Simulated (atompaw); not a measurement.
# manganese (Mn): PAW (atompaw) pseudisation with PBE, scalar-relativistic reference atom.

```json
{
 "Element": "manganese (Mn)",
 "Generator": "atompaw 4.2.0.5",
 "Type": "PAW",
 "Functional": "PBE",
 "Relativity": "scalar-relativistic",
 "Frozen core": "[Ne]",
 "Valence charge": "15",
 "Reference configuration": "3s2 3p6 3d6 4s1 4p0",
 "Partial waves": "3s (bound): rc 1.20 bohr; 4s (bound): rc 1.40 bohr; 3p (bound): rc 1.00 bohr; 4p (bound, empty): rc 2.05 bohr; 3d (bound): rc 2.05 bohr; 3d channel at 0.3 Ry: rc 2.05 bohr",
 "Local potential": "troulliermartins scheme with l = 3 at 0.5 Ry, radius 1.45 bohr",
 "Core correction": "smooth core density matched at 1.80 bohr",
 "Augmentation charge": "sinc compensation charge, radius 1.75 bohr; PAW radius 2.05 bohr; waves and projectors: custom polynom2 7 10 vanderbiltortho"
}
```

Task: What does a ghost test show?

Result: No extra level below or beside the all-electron valence levels (s, p, d, f tested). The logarithmic derivative shows an extra or strongly shifted pseudo pole above the reference energy (p near 1.46 Ry).

Task: Is the overlap operator S = 1 + Σ q|β⟩⟨β| positive definite (Bessel basis up to 400 Ry)?

Result: Yes: its lowest eigenvalue is 0.57 (p channel).

Time and hardware: the atompaw run behind this took 4.2 s on one thread (processor not recorded).
